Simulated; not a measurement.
Input:

Input:
```yaml
crystal:
  periodic: [false, false, false]
  atoms:
    - {symbol: Ba, position_ang: [-0.04697795, -0.86986741, -0.32433827]}
    - {symbol: Cl, position_ang: [1.03325575, 1.71937404, -0.37303954]}
    - {symbol: Cl, position_ang: [-0.87850484, 1.14607157, 1.44144796]}
basis:
  gaussian:
    orbitals: def2-TZVPP
hamiltonian:
  xc: pbe
total_charge: 1
magnetization: {spin_polarized: true, initial_magnetization: 1}
correlation: {method: rpa, electrons: outside_noble_gas}
```

Question: What final total energy does it print?

Answer: -944.64598 Eh (RPA@PBE/def2-TZVPP). The basis has 124 functions.
